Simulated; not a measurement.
Consider the ligand exchange at the Si–O bond: `O[SiH2]C=S` + H₂S → `S=C[SiH2]S` + H₂O.

Computed with an electronic-structure code on PBE0-D4/def2-TZVP structures; ΔE is electronic, products minus reactants. CCSD(T)/CBS is the MP2 limit (def2-TZVPP, def2-QZVPP) plus CCSD(T) − MP2 in def2-TZVPP, frozen cores. This one scheme is used for every species. DFT in def2-TZVPP. One conformer a species, not always the lowest.

(1) Is it downhill or uphill in electronic energy at CCSD(T)/CBS, and by how much? (Estimate.)

(2) What do these levels give: LDA (SPW92), r2SCAN-D4, r2SCANh-D4, CAM-B3LYP-D4, ωB97M-V, B2PLYP, BLYP, r2SCAN, r2SCAN0, CAM-B3LYP, MP2/def2-TZVPP, SCS-MP2/def2-QZVPP? (An estimate is asked.)

Largest T1 diagnostic among the species: 0.015.

Answers

(1) The program gave: Uphill: ΔE = +36.0 kJ/mol.

(2) Computed: LDA (SPW92) 41.0, r2SCAN-D4 39.9, r2SCANh-D4 39.6, CAM-B3LYP-D4 47.6, ωB97M-V 41.5, B2PLYP 43.3, BLYP 43.5, r2SCAN 40.7, r2SCAN0 40.3, CAM-B3LYP 50.3, MP2/def2-TZVPP 36.3, SCS-MP2/def2-QZVPP 38.4 kJ/mol.

The D4 term adds −4.0 kJ/mol with B3LYP and −2.4 kJ/mol with PBE0; it sums over pairs of atoms, weighted by their polarisabilities, and B3LYP, whose exchange is more repulsive, gets the larger term. At CCSD(T), def2-SVP lies +5.9 kJ/mol from the extrapolated value and def2-TZVPP +4.5 kJ/mol. In def2-TZVPP, CCSD(T) changes the Hartree–Fock value by −11.7 kJ/mol (the triples alone add −2.1 kJ/mol) and MP2 changes it by −15.8 kJ/mol.

B3LYP here is the variant with VWN-RPA as its local correlation; programs differ in this.

Wall times of runs on species here (3 to 8 atoms): CCSD(T)/def2-SVP single point (4 runs), 0.15 to 3.6 s each; r2SCAN-D4/def2-TZVPP single point (4 runs), 0.45 to 7.5 s each; wB97M-V/def2-TZVPP single point (4 runs), 0.55 to 15 s each; PBE0-D4/def2-TZVP vibrational analysis (4 runs), 0.8 s to 2.2 min each. They ran on 2 threads of Arm Neoverse V1 or Arm Neoverse V2 (where recorded). Some hosts were shared with other jobs. The program was a development build.
